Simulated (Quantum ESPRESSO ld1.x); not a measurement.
The run below uses ld1.x (Quantum ESPRESSO 7.5).

```
 &input
    zed=94.0,
    iswitch=1,
    rel=2,
    dft='RXC-VWN',
    config='[Ne] 3s2 3p2 4s0 3d0',
    rel_dist='energy',
    lsmall=.true.,
    prefix='ld1',
    max_out_wfc=37,
    file_charge='ld1.rho',
 /
```

Command: `OMP_NUM_THREADS=1 ld1.x < ld1.in > ld1.out`

It prints, in part:

```
     Program LD1 v.7.5 starts

     --------------------------- All-electron run ----------------------------

     dirac relativistic calculation

     atomic number is 94.00
     dft =RXC-VWN   lsd =0 sic =0 latt =0  beta=0.20 tr2=1.0E-14
     Exchange-correlation= RXC-VWN
                           (   3   2   0   0   0   0   0)
     mesh =2145 r(mesh) = 100.35413 a.u. xmin = -8.00 dx = 0.00800
     1 Ry =  13.60569312 eV, c = 137.03599908

     n l j   nl                  e(Ry)          e(Ha)          e(eV)
     Spin orbit split results
     1 0 0.5 1S 1( 2.00)     -9474.3290     -4737.1645   -128904.8127
     2 0 0.5 2S 1( 2.00)     -2224.7834     -1112.3917    -30269.7198
     2 1 0.5 2P 1( 2.00)     -2173.4401     -1086.7200    -29571.1585
     2 1 1.5 2P 1( 4.00)     -1857.7856      -928.8928    -25276.4608
     3 0 0.5 3S 1( 2.00)      -899.2535      -449.6268    -12234.9675
     3 1 0.5 3P 1( 2.00)      -880.8915      -440.4458    -11985.1398
     3 1 1.5 3P 1( 0.00)      -794.2844      -397.1422    -10806.7898
     4 0 0.5 4S 1( 0.00)      -478.1246      -239.0623     -6505.2163
     3 2 1.5 3D 1( 0.00)      -773.0473      -386.5237    -10517.8445
     3 2 2.5 3D 1( 0.00)      -754.1347      -377.0673    -10260.5249
     Averaged results
     1 0     1S 1( 2.00)     -9474.3290     -4737.1645   -128904.8127
     2 0     2S 1( 2.00)     -2224.7834     -1112.3917    -30269.7198
     2 1     2P 1( 6.00)     -1963.0038      -981.5019    -26708.0267
     3 0     3S 1( 2.00)      -899.2535      -449.6268    -12234.9675
     3 1     3P 1( 2.00)      -823.1534      -411.5767    -11199.5731
     4 0     4S 1( 0.00)      -478.1246      -239.0623     -6505.2163
     3 2     3D 1( 0.00)      -761.6997      -380.8499    -10363.4527

     final scf error:  7.0E-15 reached in  14 iterations

     Etot =  -41794.057038 Ry,  -20897.028519 Ha, -568637.114428 eV

     Ekin =   55090.744072 Ry,   27545.372036 Ha,  749547.757758 eV
     Encl =  -99702.980235 Ry,  -49851.490117 Ha,-1356528.152523 eV
     Eh   =    3104.620314 Ry,    1552.310157 Ha,   42240.511251 eV
     Exc  =    -286.441189 Ry,    -143.220594 Ha,   -3897.230914 eV
```

Run on one thread of a shared host, so times are rough (Intel(R) Xeon(R) Processor @ 2.60GHz): 0.54 s of CPU time, 0.73 s wall, 14 iterations on 2145 mesh points.
